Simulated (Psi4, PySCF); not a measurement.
PySCF was given this input:
```python
from pyscf import gto, scf, dft

mol = gto.M(
    atom='''
Al    1.387010    0.112336   -0.009466
Al   -1.387010   -0.112336    0.009466
O    -0.098476    1.214912   -0.011604
H    -0.176184    2.173599   -0.020761
Br    2.468729    0.218773    1.954313
Br    2.445030    0.179198   -1.987849
O     0.098476   -1.214912    0.011604
H     0.176184   -2.173599    0.020761
Br   -2.445030   -0.179198    1.987849
Br   -2.468729   -0.218773   -1.954313
''',
    basis='sto-3g',
    charge=0,
    spin=0,
    verbose=4,
)

mf = dft.RKS(mol)
mf.xc = 'blyp'
mf.grids.atom_grid = (99, 590)
mf.grids.prune = None
mf.kernel()
```

Task: Write the same job for Psi4.

Result: This is not unique; one that fits is 
```
memory 2 GB

molecule mol {
0 1
  Al    1.387010    0.112336   -0.009466
  Al   -1.387010   -0.112336    0.009466
  O    -0.098476    1.214912   -0.011604
  H    -0.176184    2.173599   -0.020761
  Br    2.468729    0.218773    1.954313
  Br    2.445030    0.179198   -1.987849
  O     0.098476   -1.214912    0.011604
  H     0.176184   -2.173599    0.020761
  Br   -2.445030   -0.179198    1.987849
  Br   -2.468729   -0.218773   -1.954313
}

set basis sto-3g
set reference rks
set scf_type pk
set puream true
set d_convergence 1e-8
set dft_radial_points 99
set dft_spherical_points 590

energy('blyp')
print_variables()
```

Both were run: PySCF gave -10812.459771 Eh and Psi4 -10812.459788 Eh, 0.017 mEh apart.
